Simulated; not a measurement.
Sg+, 105 electrons, occupied as [Rn] 5f14 6d3 7s2. All-electron calculation, Dirac Kohn-Sham, PBE, spin-unpolarised, spherical densities, point nucleus; open shells fill j = l - 1/2 first. Program: a radial shooting solver on a logarithmic mesh with Libxc functionals. Some entries of the table are withheld. Estimate them.

orbital,occ.,eigenvalue (hartree),<r^2> (bohr^2)
1s1/2,2,-6098.504,0.0001687
2s1/2,2,(1),0.002426
2p1/2,2,-1167.507,0.001610
2p3/2,4,-873.6432,0.002764
3s1/2,2,-318.1170,0.01591
3p1/2,2,-300.4884,(2)
3p3/2,4,-230.3018,(3)
3d3/2,4,-204.6452,(4)
3d5/2,6,-191.9039,(5)
4s1/2,2,-87.95142,0.07199
4p1/2,2,-79.75733,0.07066
4p3/2,4,-60.21248,0.09545
4d3/2,4,-47.95006,0.09165
4d5/2,6,-44.63306,0.09891
4f5/2,6,-28.48967,0.08679
4f7/2,8,-27.53794,0.09004
5s1/2,2,-21.54918,0.2860
5p1/2,2,-18.07046,0.3016
5p3/2,4,-12.74480,0.4069
5d3/2,4,-7.82167,0.4753
5d5/2,6,-7.05133,0.5158
6s1/2,2,-3.63376,1.304
6p1/2,2,-2.51747,1.568
6p3/2,4,-1.59177,2.339
5f5/2,6,(6),(7)
5f7/2,8,(8),(9)
7s1/2,2,-0.51431,8.834
6d3/2,3,-0.45408,(10)
6d5/2,0,-0.39706,(11)

Answer. 
(1) 2s1/2 eigenvalue (hartree): -1206.991
(2) 3p1/2 <r^2> (bohr^2): 0.01408
(3) 3p3/2 <r^2> (bohr^2): 0.02008
(4) 3d3/2 <r^2> (bohr^2): 0.01479
(5) 3d5/2 <r^2> (bohr^2): 0.01634
(6) 5f5/2 eigenvalue (hartree): -1.45427
(7) 5f5/2 <r^2> (bohr^2): 0.8635
(8) 5f7/2 eigenvalue (hartree): -1.31850
(9) 5f7/2 <r^2> (bohr^2): 0.9151
(10) 6d3/2 <r^2> (bohr^2): 5.141
(11) 6d5/2 <r^2> (bohr^2): 5.962

Cost: the run behind this took 0.18 s (wall time) on one thread (processor not recorded).
